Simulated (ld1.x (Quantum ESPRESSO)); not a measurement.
# Pseudopotential generation for Ga (Z = 31): PAW, LDA (PZ), scalar-relativistic.

* Element: Ga
* Generator: ld1.x (Quantum ESPRESSO) 7.5
* Type: PAW
* Functional: LDA (PZ)
* Relativity: scalar-relativistic
* Frozen core: [Ar]
* Valence charge: 13
* Reference configuration: 3d10 4s1 4p2
* Partial waves: 4s (bound): rcut 1.50, rcutus 1.90 bohr; 4s channel at 1.15 Ry: rcut 1.50, rcutus 1.90 bohr; 4p (bound): rcut 1.45, rcutus 2.00 bohr; 4p channel at 3 Ry: rcut 1.45, rcutus 2.00 bohr; 3d (bound): rcut 1.20, rcutus 1.35 bohr; 3d channel at 3.45 Ry: rcut 1.20, rcutus 1.35 bohr; 4f channel at -0.05 Ry: rcut 1.45, rcutus 2.00 bohr; 4f channel at 1.45 Ry: rcut 1.45, rcutus 2.00 bohr
* Local potential: all-electron potential smoothed inside 1.35 bohr (lloc = -2)
* Core correction: a·sin(br)/r model core inside 0.75 bohr
* Augmentation charge: BESSEL, radius 0.85 bohr

Is a potential produced?

No. ld1.x (Quantum ESPRESSO) 7.5 stopped with "compute_chi: n is too large": near the origin the numerical χ = (ε − T − V_loc)φ did not join its small-r series within 0.05 bohr.

The run behind this lasted 0.07 s of wall time on one thread (processor not recorded).
